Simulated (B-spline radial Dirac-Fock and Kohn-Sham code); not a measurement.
## How the binding energies of At⁷⁺ add up

System: the At⁷⁺ ion, configuration [Xe] 4f14 5d10; nuclear rms radius 5.5391 fm (A = 210).

Input file task.json (cfg lists n, l and occupation; rrms is the nuclear radius in fm):

```json
{"items": [{
  "Z": 85,
  "q": 7,
  "cfg": [[1, 0, 2], [2, 0, 2], [2, 1, 6], [3, 0, 2], [3, 1, 6], [3, 2, 10], [4, 0, 2], [4, 1, 6], [4, 2, 10], [4, 3, 14], [5, 0, 2], [5, 1, 6], [5, 2, 10]],
  "A": 210,
  "rrms": 5.5391,
  "do": ["binding"]
}]}
```

Launch: `python xray_run.py task.json out`

Level of theory: Dirac-Fock energy differences between relaxed states, corrected for Breit and QED terms; a radial finite-basis atomic code. No correlation. Energies are counted from the vacuum level.

All terms are in eV, carry their sign (relaxation lowers the binding energy) and add up to the binding energy; ⟨r⟩ is the mean radius of the orbital in the initial state.

```
  subshell  −ε (Koopmans)  relaxation    Breit  self-energy  vacuum polarisation  binding energy  ⟨r⟩ (bohr)
    K (1s)        96472.0      -94.76  -365.01      -249.54                55.88         95818.5       0.015
   L1 (2s)        17715.6      -55.69   -43.43       -38.75                 8.26         17585.9       0.064
L2 (2p1/2)        17009.5      -60.94   -71.87        -2.04                 0.70         16875.3       0.052
L3 (2p3/2)        14405.7      -56.24   -40.60        -3.37                -0.26         14305.3       0.061
   M1 (3s)         4462.8      -30.03    -8.26        -9.07                 1.90          4417.3       0.165
M2 (3p1/2)         4144.8      -31.40   -14.07        -0.70                 0.18          4098.8       0.156
M3 (3p3/2)         3550.8      -28.81    -7.35        -0.88                -0.08          3513.7       0.173
M4 (3d3/2)         3038.9      -32.17    -6.16         0.60                -0.09          3001.1       0.150
M5 (3d5/2)         2915.1      -31.28    -4.00         0.27                -0.08          2880.0       0.155
   N1 (4s)         1158.0      -11.69    -1.77        -2.33                 0.49          1142.7       0.363
N2 (4p1/2)         1017.6      -11.72    -3.11        -0.14                 0.04          1002.7       0.363
N3 (4p3/2)          867.3      -10.32    -1.38        -0.19                -0.02           855.4       0.397
N4 (4d3/2)          639.6      -10.35    -0.92         0.16                -0.02           628.5       0.399
N5 (4d5/2)          611.3       -9.92    -0.42         0.08                -0.02           601.1       0.409
N6 (4f5/2)          312.9      -10.21     0.11         0.12                -0.02           302.9       0.413
N7 (4f7/2)          306.2       -9.98     0.31         0.10                -0.02           296.6       0.419
   O1 (5s)          297.2       -2.47    -0.34        -0.51                 0.11           294.0       0.797
O2 (5p1/2)          245.0       -2.22    -0.57        -0.02                 0.01               ?       0.840
O3 (5p3/2)          214.2       -1.76    -0.21        -0.03                -0.01           212.2       0.916
O4 (5d3/2)          135.6       -1.29    -0.08         0.03                 0.00           134.3       1.061
O5 (5d5/2)          131.3       -1.16     0.00         0.02                 0.00           130.2       1.093
```

Question: Which binding energy belongs in the row of O2 (5p1/2)?

Answer: 242.2 eV, the sum of the terms in that row (to rounding).

For the deepest level, K (1s), the Breit terms make up -0.381 % of the binding energy, QED -0.202 % and orbital relaxation -0.099 %.

Spin-orbit splittings: 2p 2570.1 eV, 3p 585.1 eV, 3d 121.1 eV, 4p 147.3 eV, 4d 27.45 eV, 4f 6.27 eV, 5p 30.07 eV, 5d 4.12 eV.

Going to the tabulated ground configuration of the next ion removes an electron from O5 (5d5/2), computed at 130.2 eV. NIST lists 130.1 ± 2.1 eV as the ionisation energy of this species (theoretical), -0.07 eV from the computed value, within the stated uncertainty.
